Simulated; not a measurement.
`C[N](C)[Sn]([OH])([N](C)C)[N](C)C` → 6 C• + 19 H• + 3 N• + O• + Sn•  (atomization)

Calculated with an electronic-structure code (gas phase, PBE0-D4/def2-TZVP geometries, no zero-point term in ΔE). CCSD(T)/CBS adds triple-zeta CCSD(T) − MP2 to the extrapolated MP2 energy (def2 sets, frozen cores). This one scheme is used for every species, atoms too. For atomizations the MP2-based limit and the directly extrapolated one differ by several kJ/mol either way, and by 10 to 25 for some Ge, Se and Sn compounds, so smaller differences from it don't rank the levels. Functionals use def2-TZVPP. HSE06 is defined as in plane-wave codes. No spin–orbit coupling; open shells (•) take unrestricted orbitals. Spin–orbit coupling would lower the free atoms: a little for C, O; strongly for Sn. Elements past krypton have def2 core potentials. Bonds to Sn are less sure, by a few kJ/mol each and by 10 to 20 or more in all where they break to atoms, as the def2 sets lack core-valence functions. Each species was taken in one conformer, which may not be the lowest.

CCSD(T)/CBS gives +115.38 eV.

Q: Another level gave +132.17 eV. Which?
A. HSE06/def2-TZVPP
B. LDA (SPW92)/def2-TZVPP
C. PBE0/def2-TZVPP
D. r2SCAN0-D4/def2-TZVPP

A: B. LDA (SPW92) 132.17, PBE0 114.65, HSE06 114.76, r2SCAN0-D4 113.18 eV.

Largest T1 diagnostic among the species: 0.012.

From r2SCAN to r2SCAN0 (25 % exact exchange), in def2-TZVPP and without D4, ΔE moves by −1.69 eV: exact exchange takes away binding that semilocal exchange gives to molecules. In def2-TZVPP, CCSD(T) changes the Hartree–Fock value by +31.03 eV (the triples alone add +1.79 eV) and MP2 changes it by +32.28 eV; breaking electron pairs costs correlation energy, which Hartree–Fock lacks. Leaving LDA and LC-ωPBE aside and taking each functional with its dispersion term where it has one, the values, not all of them listed here, spread over 5.68 eV, from BHLYP-D4 to PBE-D4. LDA lies +15.47 eV from PBE without D4, its usual overbinding.

Wall times of runs on species here (30 atoms): PBE0-D4/def2-TZVPP single point, 3.3 s; BHLYP-D4/def2-TZVPP single point, 5.5 s; r2SCAN0-D4/def2-TZVPP single point, 5.5 s; LC-wPBE/def2-TZVPP single point, 8 s; PBE0-D4/def2-TZVP relaxation, 35 s; CCSD(T)/def2-TZVPP single point, 2.1 min. They ran on one NVIDIA H100 GPU, with 11 threads of AMD EPYC 7R13. The hosts were shared, and the program was a development build.
